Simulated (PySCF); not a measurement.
Compound: Cu(CNMe)(OMe), C3H6CuNO (singlet state).
Cartesian coordinates in Å at the PBE0-D3(BJ)/def2-SVP level; atoms count from 1:
```xyz
12
C3H6CuNO angstrom
Cu     0.160   -0.336   -0.836
C      0.112   -0.450    0.962
N      0.080   -0.503    2.128
C      0.037   -0.570    3.530
H     -0.030   -1.619    3.854
H     -0.840   -0.024    3.907
H      0.947   -0.122    3.958
O      0.228   -0.283   -2.610
C     -0.075    0.721   -3.490
H     -1.089    1.167   -3.353
H     -0.052    0.356   -4.540
H      0.636    1.581   -3.458
```

Level of theory: PySCF 2.14.0, PBE0-D3(BJ)/def2-SVP geometry optimisation, gas phase.

**Question.** Which atoms are bound to Cu1, and at what distances?

**Answer.** 2 atoms: O8 1.776 Å, C2 1.802 Å. The nearest atom not counted as bound is C9, at 2.87 Å.

**Question.** What is the shape at Cu1?

**Answer.** Almost linear: angle 178.0°.

**Question.** What are the other bond lengths?

**Answer.** C2–N3 1.168 Å; N3–C4 1.405 Å; C4–H5, C4–H6, C4–H7 1.100 Å; O8–C9 1.369 Å; C9–H10, C9–H11, C9–H12 1.115 Å.

**Question.** Give some angles away from the centre.

**Answer.** Cu1–C2–N3 178.9°, C2–N3–C4 179.8°, Cu1–O8–C9 131.0°.

Charge 0, singlet. Not checked by PBE0-D3(BJ)/def2-SVP frequencies.

Time and hardware: the PBE0-D3(BJ)/def2-SVP geometry optimisation behind this (12 atoms in its input) took 2.8 min of wall time on one thread of AMD EPYC, with a peak memory of 0.55 GiB. The host was shared with other jobs.
